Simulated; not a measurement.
Fm IV, 97 electrons, occupied as [Rn] 5f10.75 6f0.25 (fractional occupations, a model configuration). Calculated with a radial shooting solver on a logarithmic mesh with Libxc functionals: scalar-relativistic Kohn-Sham, r2SCAN, spin-polarised, spherical densities, finite nucleus; open shells are filled with parallel spins first (spin-orbit coupling, left out, can overturn this in heavy ions); meta-GGA in the generalised Kohn-Sham scheme; Fermi nuclear charge, rms radius 5.89 fm (estimated from 0.836 A^(1/3) + 0.57 fm).

X-ray form factor f0, the Fourier transform of the density (f0(0) = 97):

sin(theta)/lambda (1/angstrom)  f0 (electrons)
0.05                                    96.040
0.1                                     93.476
0.15                                    89.791
0.2                                     85.377
0.25                                    80.644
0.3                                     75.941
0.4                                     67.410
0.5                                     60.386
0.6                                     54.645
0.8                                     45.762
1                                       39.164
1.25                                    32.903
1.5                                     27.885
2                                       20.251

Cost: the run behind this took 0.44 s of wall time on one thread (processor not recorded).
